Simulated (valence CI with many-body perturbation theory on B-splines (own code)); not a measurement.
**Th⁵¹⁺ in brief**

Method: configuration interaction combined with many-body perturbation theory (CI+MBPT): three valence electrons over a frozen Dirac-Fock core [Kr], a basis of 7 s, 7 p, 8 d, 6 f, 4 g, 1 h functions for each j, with the one-electron correlation potential Σ1 (screened to all orders), the two-electron term Σ2, the three-electron term Σ3, Breit, model QED; selected single and double excitations, second order for the rest, scaled by the run's own slope (own B-spline code, finite nucleus).

No measured spectrum was set against this ion. As an estimate, large intervals hold to a few tenths of a per cent, small ones and those within an open d or f shell to about a per cent. Only levels of the ground parity were solved; by the run's estimate the other parity begins above the list, which can be wrong where configurations are misplaced.

Levels are named by their leading jj configuration (3d3/2^4 stands for four electrons in 3d with j = 3/2), which in mixed levels can hold well under half, so a name can repeat and another be missing.

Rates and lifetimes use the calculated energies. Strong lines usually hold to 10 to 20 %, long lifetimes can be off by a factor of two.

(1) What is the ground level?

(2) What is the ionisation energy?

(3) How well does LS coupling describe the low levels?

## Answers

(1) (4d3/2^3) J=3/2, composition 41 % 4d3 2D + 41 % 4d3 4F + 12 % 4d3 2P, g = 0.744.

(2) 2937.3 eV; NIST lists 2935 ± 4 eV (theoretical).

(3) Among the lowest 19 levels the leading LS term, summed over configurations, holds 57 % on average. For single configurations the figures are 57 % in LS and 99 % in jj coupling. Terms mix most in the J = 3/2 level at 410170 cm⁻¹, where the leading one holds 38 %.

Cost: the run behind this needed 38 s of wall time on one thread of Arm Neoverse V1. The host was shared with other jobs, which can slow a run.
